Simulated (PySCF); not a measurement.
Isomers of C5H5FO3, one GFN2-xTB conformer each. Single-point energies are computed at PBE0/pcSseg-1 (PySCF, gas phase, no added dispersion term), electronic only.

| SMILES | GFN2-xTB relative energy (kJ/mol) |
| --- | --- |
| O=C1OC=C1COCF | 121.5 |
| C=CO/C(F)=C\OC=O | 85.1 |
| CO[C@H]1C=C(F)OC1=O | 0.0 |

Conformers: `[O:1]=[C:2]1[O:3][CH:4]=[C:5]1[CH2:6][O:7][CH2:8][F:9]` with C4–C5–C6–O7 80°, C5–C6–O7–C8 61°, C6–O7–C8–F9 -76°; `[CH2:1]=[CH:2][O:3]/[C:4]([F:5])=[CH:6]\[O:7][CH:8]=[O:9]` with C1–C2–O3–C4 180°, C2–O3–C4–F5 0°, C4–C6–O7–C8 180°, C6–O7–C8–O9 0°; `[CH3:1][O:2][C@H:3]1[CH:4]=[C:5]([F:6])[O:7][C:8]1=[O:9]` with C1–O2–C3–C4 173°.

**Question.** What does PBE0/pcSseg-1 give for the same structures?

**Answer.** 
```json
{"SMILES": "CO[C@H]1C=C(F)OC1=O", "PBE0/pcSseg-1 E (Eh)": "-518.40420", "PBE0/pcSseg-1 (kJ/mol)": "0.0", "GFN2-xTB (kJ/mol)": "0.0", "point group": "C1"}
{"SMILES": "C=CO/C(F)=C\\OC=O", "PBE0/pcSseg-1 E (Eh)": "-518.37494", "PBE0/pcSseg-1 (kJ/mol)": "76.8", "GFN2-xTB (kJ/mol)": "85.1", "point group": "Cs"}
{"SMILES": "O=C1OC=C1COCF", "PBE0/pcSseg-1 E (Eh)": "-518.36891", "PBE0/pcSseg-1 (kJ/mol)": "92.7", "GFN2-xTB (kJ/mol)": "121.5", "point group": "C1"}
```

Both levels put the same isomer lowest; measured from each level's own lowest isomer, the values differ by up to 28.8 kJ/mol (O=C1OC=C1COCF: 121.5 against 92.7). As drawn, the highest has a four-membered ring, which the lowest lacks.

**Question.** Which frontier levels, dipoles and rotational constants go with these structures?

**Answer.** 
```
             SMILES  HOMO (eV, PBE0/pcSseg-1)  LUMO (eV)  dipole (D)       A, B, C (MHz)
CO[C@H]1C=C(F)OC1=O                     -7.63      -1.20        2.67   3342, 1210, 931.8
   C=CO/C(F)=C\OC=O                     -6.62      -0.49        2.68  4149, 750.1, 635.2
      O=C1OC=C1COCF                     -7.49      -1.96        3.52    2689, 1289, 1130
```

Timing: 3 timed runs behind this (PBE0/pcSseg-1 NMR shielding; inputs of 14 atoms) needed 23 to 57 s of wall time each, on one thread of AMD EPYC (where recorded). Some hosts were shared with other jobs, which can slow a run.
